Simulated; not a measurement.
`FBOC(F)(F)F` + `CNC` → `CN(C)BF` + `OC(F)(F)F` at 500 K and 1 bar (ligand exchange at a B–O bond).

Computed with an electronic-structure code on PBE0-D4/def2-TZVP structures; ΔE is electronic, products minus reactants. CBS: MP2 limit from def2 TZ/QZ plus the TZ coupled-cluster correction, frozen cores. One conformer a species, not always the lowest.

| species | CCSD(T)/CBS energy (Eh) | H − E (kJ/mol) | S (J/(mol·K)) |
| --- | --- | --- | --- |
| `FBOC(F)(F)F` | -537.90160 | 135.6 | 398.3 |
| `CNC` | -135.00321 | 273.8 | 313.8 |
| `CN(C)BF` | -259.69840 | 302.9 | 377.4 |
| `OC(F)(F)F` | -413.21409 | 107.2 | 331.6 |

H − E and S are ideal-gas, rigid-rotor, harmonic terms from PBE0-D4/def2-TZVP, for one conformer and one mirror image of each species. 1 Eh = 2625.50 kJ/mol, R = 8.31446 J/(mol·K).

Task: By hand: ΔE, ΔH, ΔS and ΔG.

Result: ΔE = (-259.69840) + (-413.21409) − (-537.90160) − (-135.00321) = -0.00768 Eh = -20.2 kJ/mol. Δ(H − E) = 302.9 + 107.2 − 135.6 − 273.8 = 0.7, so ΔH = -19.5 kJ/mol. ΔS = 377.4 + 331.6 − 398.3 − 313.8 = -3.1 J/(mol·K). ΔG = -19.5 − 500 × (-3.1)/1000 = -17.9 kJ/mol.

Task: By hand: the equilibrium constant, and the temperature at which ΔG would vanish if ΔH and ΔS stayed fixed.

Result: log₁₀ K = −ΔG/(RT ln 10) = 1.9. ΔG = 0 at ΔH/ΔS = 6290 K, far beyond where these terms or the molecules hold.

The number of gas molecules stays the same, so ΔS is small and ΔH decides. A doubt of 5 kJ/mol in ΔE shifts log₁₀ K by 0.5 here. Other conformers and mirror images would add mixing entropy, several J/(mol·K) or more a flexible species. These are equilibria of isolated gas molecules and say nothing of rates. Largest T1 diagnostic: 0.013 (customary marks: 0.02 for closed shells, 0.045 for open ones).

Wall times of runs on species here (6 to 12 atoms): PBE0-D4/def2-TZVP relaxation (4 runs), 10 to 16 s each; PBE0-D4/def2-TZVP vibrational analysis (4 runs), 60 to 86 s each. They ran on 2 to 4 threads of Intel Xeon 6975P-C or Intel Xeon Platinum 8488C (where recorded). Some hosts were shared, so the times are rough. The program was a development build.
